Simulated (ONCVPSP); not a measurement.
**Pseudopotential generation for iron (Fe): ONCV, LDA (Perdew-Wang 92), scalar-relativistic.**

iron, optimised norm-conserving Vanderbilt (ONCV), made with ONCVPSP 4.0.1 (LDA (Perdew-Wang 92), scalar-relativistic). Core [Ne] 3s2, reference 3p6 3d6 4s2. Waves: 4s: rc 0.95 bohr, ncon 4, nbas 8, qcut 7.1 1/bohr, 2 projectors, debl 3.8 Ha; 3p: rc 1.35 bohr, ncon 3, nbas 7, qcut 8 1/bohr, 2 projectors, debl 0.7 Ha; 3d: rc 1.40 bohr, ncon 4, nbas 8, qcut 11.5 1/bohr, 2 projectors, debl 1.2 Ha. Local part: polynomial inside 0.80 bohr (lpopt 1, dvloc0 0 Ha). Core correction: Teter function, fcfact 1.5, rcfact 1.8.

All-electron outer shells of the reference configuration (LDA (PZ), scalar-relativistic, ld1.x):

| shell | level (eV) | outermost node (bohr) | outermost maximum (bohr) |
| --- | --- | --- | --- |
| 3s | -93.51 | 0.33 | 0.70 |
| 3p | -59.93 | 0.30 | 0.72 |
| 3d | -7.75 | – | 0.71 |
| 4s | -5.49 | 1.01 | 2.38 |

Question: Is a potential produced?

Answer: No. ONCVPSP 4.0.1 stopped with "oncvpsp: lschvkbb ERROR 1 0 100": the bound-state solver with the separable projectors failed. The 4s radius of 0.95 bohr lies inside the outermost node of the all-electron wave at 1.01 bohr.

Time and hardware: the ONCVPSP run behind this lasted 1.2 s of wall time on one thread (processor not recorded).
